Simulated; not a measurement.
Yb4+, configuration [Xe] 4f12. Method: Dirac Kohn-Sham, AM05, spin-unpolarised, spherical densities, point nucleus; open shells fill j = l - 1/2 first; computed with a radial shooting solver on a logarithmic mesh with Libxc functionals.

Radial electron density D(r) = 4 pi r^2 rho(r):

```
   r/bohr * D(r) (the largest magnitude, 123, reaches the edge; | marks zero)
0.0008225 | *
 0.001088 |  *
  0.00144 |    *
  0.00189 |      *
 0.002501 |          *
 0.003283 |              *
 0.004343 |                    *
 0.005747 |                            *
 0.007543 |                                   *
 0.009981 |                                        *
   0.0131 |                                           *
  0.01733 |                                         *
  0.02293 |                                      *
   0.0301 |                                      *
  0.03983 |                                             *
  0.05228 |                                                      *
  0.06917 |                                                      *
  0.09153 |                                             *
   0.1201 |                                           *
    0.159 |                                                  *
   0.2086 |                                            *
   0.2761 |                           *
   0.3653 |                         *
   0.4794 |                            *
   0.6344 |                   *
   0.8327 |         *
    1.102 |     *
    1.458 |   *
    1.913 |*
    2.532 *
    3.323 *
    4.397 *
```

D(r) has 4 maxima, at r = 0.0135, 0.0604, 0.168, 0.453 bohr, and minima at 0.0263, 0.110, 0.321 bohr, inside which lie 2.02, 11.17, 29.65 electrons.

Time and hardware: the calculation behind this took 0.19 s on one thread (processor not recorded).
